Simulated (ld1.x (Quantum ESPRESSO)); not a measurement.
## LDA (PZ) ultrasoft dataset for manganese (Mn), fully relativistic all-electron reference.

```
Element                 : manganese (Mn)
Generator               : ld1.x (Quantum ESPRESSO) 7.5
Type                    : ultrasoft
Functional              : LDA (PZ)
Relativity              : fully relativistic
Frozen core             : [Ne]
Valence charge          : 15
Reference configuration : 3s2 3p6 3d5 4s1 4p0 (charge +1)
Partial waves           : 3s (bound): rcut 1.50, rcutus 1.70 bohr; 4s (bound): rcut 1.50, rcutus 1.70 bohr; 3p (bound): rc 1.25 bohr; 4p (bound, empty): rc 1.25 bohr; 3d (bound): rcut 1.55, rcutus 1.75 bohr; 3d channel at -0.8 Ry: rcut 1.55, rcutus 1.75 bohr
Local potential         : all-electron potential smoothed inside 1.60 bohr (lloc = -1)
Core correction         : a·sin(br)/r model core inside 1.10 bohr
Augmentation charge     : PSQ, inside the norm-conserving radii
```

Open shells are filled in proportion to 2j + 1 (rel_dist='average').

All-electron outer shells of the reference configuration (LDA (PZ), scalar-relativistic, ld1.x):

| shell | level (eV) | outermost node (bohr) | outermost maximum (bohr) |
| --- | --- | --- | --- |
| 2p | -637.98 | – | 0.19 |
| 3s | -93.71 | 0.34 | 0.74 |
| 3p | -62.80 | 0.31 | 0.75 |
| 3d | -15.21 | – | 0.75 |
| 4s | -12.17 | 1.05 | 2.35 |
| 4p | -7.39 | 1.15 | 2.91 |

Calculated quality:

- Configuration tests: test run stopped at test 4 of 7 (negative rho), 3 before it not solved; not counted: 3s2 3p6 3d5 4s2 4p0 (solver errors, printed error -2284 eV); 3s2 3p6 3d5 4s0 4p0 (solver errors, printed error -1976 eV); 3s2 3p6 3d4 4s0 4p0 (solver errors, printed error -1763 eV)
- Lowest eigenvalue of the overlap operator: -0.95 (s channel); it is negative, so in a basis up to 400 Ry S is not positive definite and the file is unfit for use
- Density cutoff estimated by the generator: 210 Ry

A Bessel basis up to 400 Ry misses an occupied level by 0.05 Ry, so cutoffs and ghosts were not judged. Its overlap operator is not positive definite in a basis up to 400 Ry (lowest eigenvalue s -0.95), so the file is unfit for use: the generalised eigenproblem breaks down once the basis is large enough, and its test numbers describe a broken file.

Generation and tests took about 3.2 s on one core of a shared server CPU.
